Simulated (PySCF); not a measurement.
Compound: C7H5BrO2.
Z-matrix (Å and degrees, PBE0-D3(BJ)/def2-SVP geometry), rows numbered from 1:
```
C 
C   1  1.3393
C   2  1.4544  1  124.39
C   3  1.4294  2  128.65  1     0.73
C   4  1.3646  3  106.24  2  -179.88
O   5  1.3360  4  111.17  3     0.08
C   6  1.3515  5  107.43  4    -0.09
C   7  1.4500  3  129.51  2    -0.13
O   8  1.1910  7  125.68  3    -0.82
Br  8  1.9549  7  113.93  3   179.21
H   1  1.0937  2  122.36  3     0.07
H   1  1.0921  2  120.78  3   179.99
H   2  1.0926  1  120.17  3  -179.94
H   4  1.0872  3  127.42  2     0.28
H   5  1.0875  4  132.75  3  -179.88
```

Computed with PySCF at PBE0/pcSseg-1 and B3LYP/def2-SVPD, non-relativistic, on one gas-phase PBE0-D3(BJ)/def2-SVP geometry that isn't relaxed in the solvent. The solvent is an IEF-PCM continuum (cavity from Bondi-type radii × 1.2). The model holds no explicit solvent molecules, cavitation or dispersion. Spin–orbit coupling is left out although an atom past zinc is present.

Gas phase at PBE0/pcSseg-1: HOMO -7.28 eV, LUMO -2.41 eV, dipole 4.56 D.

Question: What does the continuum do to the energy, the frontier levels and the dipole at PBE0/pcSseg-1 in acetone and water?

Answer: 
| solvent | ε | E(solvent) − E(gas) (kJ/mol) | polarisation term (kJ/mol) | distortion of the solute (kJ/mol) | HOMO (eV) | LUMO (eV) | dipole (D) |
| --- | --- | --- | --- | --- | --- | --- | --- |
| acetone | 20.49 | -24.42 | -29.09 | 4.67 | -7.17 | -2.39 | 6.13 |
| water | 78.36 | -26.00 | -31.32 | 5.32 | -7.17 | -2.39 | 6.23 |

The polarisation term is half the interaction of the solute with the surface charges that it induces; the rest is the cost of distorting the solute's density. The sum is the electrostatic part of solvation alone. From acetone to water the lowering changes by a factor 1.06, Onsager's factor (ε − 1)/(2ε + 1) by 1.06 and ε itself by 3.8.

Question: Which radius a makes the point-dipole formula ΔE = −[(ε − 1)/(2ε + 1)]·μ²/a³ give the value in water, with the gas-phase dipole?

Answer: μ = 1.793 au and |ΔE| = 0.00990 Eh give a = 2.87 Å; the farthest nucleus lies 4.04 Å from the centroid of the nuclei, so such a sphere wouldn't even hold the nuclei. The formula assumes a rigid point dipole at the centre of a sphere.

Question: Which Hirshfeld charges (PBE0/pcSseg-1) respond most in acetone (means over atoms taken as equivalent)?

Answer: 
```csv
atoms,environment,gas (e),solvent (e),change
O9,carbonyl oxygen,-0.191,-0.216,-0.025
Br10,bromine bonded to C,-0.070,-0.088,-0.018
H15,aromatic hydrogen,+0.079,+0.094,+0.015
H14,aromatic hydrogen,+0.066,+0.079,+0.013
C5,aromatic CH next to a ring oxygen,+0.042,+0.054,+0.012
H11,vinylic hydrogen,+0.049,+0.061,+0.012
O6,furan-type oxygen,-0.051,-0.059,-0.008
C2,alkene CH carbon,-0.044,-0.052,-0.008
C1,terminal =CH2 carbon,-0.077,-0.070,+0.007
C7,substituted aromatic carbon,+0.031,+0.024,-0.007
H12,vinylic hydrogen,+0.057,+0.064,+0.007
C4,aromatic CH carbon,-0.075,-0.070,+0.005
```

Question: Which Mayer bond orders change most in acetone?

Answer: 
| bond | length (Å) | gas | solvent | change |
| --- | --- | --- | --- | --- |
| C7–C8 | 1.450 | 0.909 | 0.934 | +0.025 |
| C8–O9 | 1.191 | 1.972 | 1.952 | -0.020 |
| C7–C3 | 1.390 | 1.393 | 1.375 | -0.018 |
| C8–Br10 | 1.955 | 1.015 | 1.002 | -0.013 |
| C2–C3 | 1.454 | 1.134 | 1.122 | -0.012 |
| C5–O6 | 1.336 | 1.134 | 1.124 | -0.010 |
| C4–C5 | 1.365 | 1.564 | 1.556 | -0.008 |
| C3–C4 | 1.429 | 1.289 | 1.295 | +0.006 |

Question: How do the nuclear quadrupole coupling constants eQVzz/h respond in acetone?

Answer: 
```tsv
nucleus	Q (barn)	gas (MHz)	solvent (MHz)	η gas	η solvent
17O at O6	-0.0256	-8.80	-8.78	0.02	0.05
17O at O9	-0.0256	8.53	8.21	0.25	0.16
79Br at Br10	0.313	498.24	485.28	0.24	0.22
```

Gas phase at B3LYP/def2-SVPD: HOMO -7.10 eV, LUMO -2.65 eV, dipole 4.62 D.

Question: What does the continuum do to the energy, the frontier levels and the dipole at B3LYP/def2-SVPD in acetone?

Answer: 
```
solvent      ε  E(solvent) − E(gas) (kJ/mol)  polarisation term (kJ/mol)  distortion of the solute (kJ/mol)  HOMO (eV)  LUMO (eV)  dipole (D)
acetone  20.49                        -23.38                      -28.61                               5.23      -6.94      -2.60        6.37
```

Question: How does the static polarisability (B3LYP/def2-SVPD, frozen core, with the continuum's full static response) change?

Answer: 
```json
{"medium": "gas", "isotropic (au)": "122.5", "principal values (au)": "66.5, 120.6, 180.5", "⟨r²⟩ of the electrons (bohr²)": "2273.3"}
{"medium": "acetone", "isotropic (au)": "173.4", "principal values (au)": "91.8, 172.9, 255.4", "⟨r²⟩ of the electrons (bohr²)": "2270.5"}
```

The isotropic value in acetone is 1.41 times the gas-phase one; no cavity-field correction is applied. ⟨r²⟩ is taken about the centre of nuclear charge.

Wall time of the runs with 15 atoms in the input: PBE0/pcSseg-1 NMR shielding (3 runs), 40 to 45 s each; TDDFT B3LYP/def2-SVPD (2 runs), 69 s to 8.5 min each. They ran on one thread of Arm Neoverse V2. This isn't a like-for-like benchmark. The hosts were shared, so the times are rough.
